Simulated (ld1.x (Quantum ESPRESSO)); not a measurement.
PW91 PAW dataset for tungsten (W), fully relativistic all-electron reference.

tungsten, PAW, made with ld1.x (Quantum ESPRESSO) 7.5 (PW91, fully relativistic). Core [Xe] 4f14, reference 5d4 6s1.75 6p0.25. Waves: 6s (bound): rcut 2.10, rcutus 2.45 bohr; 6s channel at 0.7 Ry: rcut 2.10, rcutus 2.45 bohr; 6p (bound): rcut 3.10, rcutus 4.20 bohr; 6p channel at 0.2 Ry: rcut 3.10, rcutus 4.20 bohr; 5d (bound): rcut 2.10, rcutus 2.70 bohr; 5d channel at 0.1 Ry: rcut 2.10, rcutus 2.70 bohr; 5f channel at 0.05 Ry: rcut 3.55, rcutus 3.75 bohr; 5f channel at 0.8 Ry: rcut 3.55, rcutus 3.75 bohr. Local part: all-electron potential smoothed inside 4.05 bohr (lloc = -2). Core correction: Bessel-smoothed model core inside 2.25 bohr. Augmentation charge: BESSEL, radius 1.55 bohr.

Open shells are filled in proportion to 2j + 1 (rel_dist='average').

Question: Does the generator finish with these settings?

Answer: Yes, a potential is produced and its reference levels are reproduced.

Question: Tests: 5d4 6s2 6p0; 5d4 6s1 6p0; 5d4 6s0 6p0; 5d5 6s1 6p0; 5d3 6s2 6p0; 5d2 6s0 6p0; 5d3 6s0 6p0. Which has the largest error in its energy relative to the reference configuration, and how large is it?

Answer: 5d2 6s0 6p0, with -831 meV (all-electron minus pseudo) on +86.33 eV.

The ghost test of this file was not conclusive.

The run behind this took 3 s of wall time on one thread (processor not recorded).
